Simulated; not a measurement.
AlCl3 adduct: PBE-D4/def2-SVP single points on relaxed structures, gas phase. Binding counts from free atoms in the multiplicity of their measured ground term, without zero-point energy. The structures are stationary points that may keep the symmetry of their start.

| species | atoms | state | geometry | HOMO (eV) | LUMO (eV) | gap (eV) | binding per atom (eV) | point group (within 0.1 Å) |
| --- | --- | --- | --- | --- | --- | --- | --- | --- |
| Al(H2S)Cl3 (AlH2SCl3) | 7 | singlet | PBE0-D4/def2-SVP | -7.07 | -1.74 | 5.33 | 3.18 | Cs |
| Al(H2O)Cl3 (AlCl3OH2) | 7 | singlet | PBE-D4/def2-SVP | -7.14 | -1.36 | 5.78 | 3.56 | Cs |
| Al(NH3)Cl3 (AlNCl3H3) | 8 | singlet | r2SCAN-D4/def2-SVP | -6.81 | -0.97 | 5.84 | 3.53 | – |
| Al(PF3)Cl3 (AlPCl3F3) | 8 | singlet | PBE-D4/def2-SVP | -7.55 | -2.32 | 5.23 | 3.75 | C3v |
| Al(PH3)Cl3 (AlPH3Cl3) | 8 | singlet | PBE-D4/def2-SVP | -6.99 | -1.42 | 5.57 | 3.10 | – |
| Al(SMe2)Cl3 (C2H6AlCl3S) | 13 | singlet | PBE-D4/def2-SVP | -6.95 | -1.07 | 5.88 | 3.76 | – |
| Al(PMe2H)Cl3 (C2H7AlCl3P) | 14 | singlet | PBE-D4/def2-SVP | -6.80 | -0.89 | 5.91 | 3.70 | – |
| Al(py)Cl3 (C5H5AlCl3N) | 15 | singlet | PBE-D4/def2-SVP | -6.61 | -3.46 | 3.15 | 4.82 | – |

The gap (eV) runs from 3.15 (Al(py)Cl3) to 5.91 (Al(PMe2H)Cl3).

Run times: 24 of the runs behind this (inputs of 7 to 15 atoms) took 0.35 to 20 s of wall time each (median 3.7 s), on 2 to 4 threads of various AMD EPYC, Arm Neoverse and Intel Xeon processors, plus one NVIDIA H100 GPU for 3 of the runs. The hosts and some GPUs were shared, so the times are rough. The program was a development build.
